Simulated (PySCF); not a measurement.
F3GaH3N, neutral, multiplicity 1. Atoms are numbered in the order given.

```xyz
8

Ga     0.0000     0.0000     0.1972
F      1.4974     0.8645     0.5004
F      0.0000    -1.7291     0.5004
F     -1.4974     0.8645     0.5004
N      0.0000     0.0000    -1.8557
H     -0.8302     0.4793    -2.2119
H      0.0000    -0.9586    -2.2119
H      0.8302     0.4793    -2.2119
```

Coordinates come from a r2SCAN-D4/def2-SVP optimisation. The structure was generated by enumeration; whether it is a known compound was not checked.

The numbers are results of PBE/pcSseg-1 (PySCF), not measurements.

GIAO shieldings, no solvent; atoms alike by connectivity are averaged. δ = σ(ref) − σ: ¹⁹F against CFCl3 (σ = 133.6 ppm); ¹⁵N against NH3 (σ = 267.0 ppm); ¹H against TMS (σ = 31.49 ppm), references at their B3LYP-D3(BJ)/def2-TZVP geometries, non-relativistic.

Estimate the chemical shifts. (Estimate from the structure and the level; the computed values follow.)


```csv
nucleus,atoms,count,δ (ppm)
¹⁹F,"F2, F3, F4",3,-224.1
¹⁵N,N5,1,38.9
¹H,"H6, H7, H8",3,2.27
```
